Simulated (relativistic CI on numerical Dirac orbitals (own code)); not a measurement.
No48+: q coefficients and field-shift factors

Method of calculation: Dirac-Coulomb-Breit CI, orbitals from a KLI potential per configuration, derivatives by finite differences, unscaled Slater integrals, QED left out (own radial code, finite nucleus).

Configurations in the expansion (outside the closed core [Ar] 3d10 4p6 4d10): 4s²4f⁸, 4s4f⁹, 4f¹⁰. Levels of other configurations are missing.

With x = (α/α₀)² − 1 an excitation energy changes as ω = ω₀ + qx; K = 2q/ω₀ is the relative enhancement. Terms are leading LS components, so labels can repeat. The field-shift factor is F = δν/δ⟨r²⟩ for the transition from the lowest level.

Lowest level 4s²4f⁸ ⁵G6.

```tsv
Level	ω₀ (cm⁻¹)	q (cm⁻¹)	K	F (GHz/fm²)
4s²4f⁸ ³F4	15283	-3523	-0.461	-0.0968
4s²4f⁸ ³P2	63681	9769	0.307	3.81
4s²4f⁸ ³P0	127165	54260	0.853	13.1
4s²4f⁸ ⁷F5	146738	183100	2.5	34.6
4s²4f⁸ ⁷F6	154626	163000	2.11	31.8
4s²4f⁸ ⁷F3	163047	183000	2.24	35.1
4s²4f⁸ ⁵D4	188152	164300	1.75	33.2
4s²4f⁸ ⁵D1	191683	194900	2.03	38
4s²4f⁸ ³M10	192238	154900	1.61	32.8
4s²4f⁸ ³I7	199696	160200	1.6	33.4
4s²4f⁸ ³K8	216736	161400	1.49	34.4
4s²4f⁸ ³G5	221192	168000	1.52	35.3
4s²4f⁸ ³L9	225293	160400	1.42	34.8
4s²4f⁸ ³F3	234639	174500	1.49	36.8
4s²4f⁸ ³H6	235195	163100	1.39	35.3
4s²4f⁸ ³H5	236485	163300	1.38	35.1
4s²4f⁸ ³F2	248669	176100	1.42	37.5
4s²4f⁸ ³I7	249365	161500	1.3	35.7
4s²4f⁸ ³P2	270385	179500	1.33	38.9
4s²4f⁸ ³F4	275456	194800	1.41	41.6
4s²4f⁸ ⁵D3	276782	178900	1.29	39.1
4s²4f⁸ ³H6	281100	175200	1.25	39
4s²4f⁸ ³H4	284592	173900	1.22	38.7
```

At this charge energies of transitions that change n are usually good to better than 1 %, and those within a shell (Δn = 0) to a few per cent.
